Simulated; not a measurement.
Vertical ionisation energy (eV) of eight compounds of closed-shell metals: PBE beside PBE0, computed with an electronic-structure code for isolated molecules in the bases named; differences from unrounded values. The eight are the first of their class met in an unordered collection, after screening for sound electronic states; none was chosen by its value. Functionals give these values as differences of separate SCF runs (ΔSCF), EOM-CCSD as a root; each molecule has one DFT geometry for both levels.

```
molecule                                                                                                                                         basis   PBE0    PBE  difference
-------------------------------------------------------------------------------------------------------------------------------------------  ---------  -----  -----  ----------
Al(H)(F)2(AsH3) (AlAsF2H4), SMILES [AsH3].[AlH]([F])[F] (of its parts, which are bonded in the computed structure), neutral, multiplicity 1  def2-SVPD  10.82  10.40       -0.42
Al(F)(NCO)(OH) (CHAlFNO2), SMILES O=C=[N][Al]([F])[OH]                                                                                       def2-SVPD  11.43  10.96       -0.48
CH₄MgOSe, SMILES C[O][Mg][SeH]                                                                                                               def2-SVPD   8.79   8.36       -0.43
Zn(SeH)(GeH3) (GeH4SeZn), SMILES [GeH3][Zn][SeH]                                                                                             def2-SVPD   9.04   8.87       -0.17
CH5NSZn, SMILES C[S][Zn][NH2]                                                                                                                def2-SVPD   8.71   8.36       -0.35
Ga(H)2(Et) (C2H7Ga), SMILES C[CH2][GaH2]                                                                                                     def2-SVPD   9.62   9.43       -0.19
Zn(OH)(OSiH3) (H4O2SiZn), SMILES [OH][Zn][O][SiH3]                                                                                           def2-SVPD  10.30   9.73       -0.57
Zn(Et)(NH2) (C2H7NZn), SMILES [Zn]([NH2])[CH2]C                                                                                              def2-SVPD   8.73   8.54       -0.19
```

PBE lies below PBE0 in 8 and above it in 0 of the eight; the mean signed difference is -0.35 and the largest -0.57 eV.
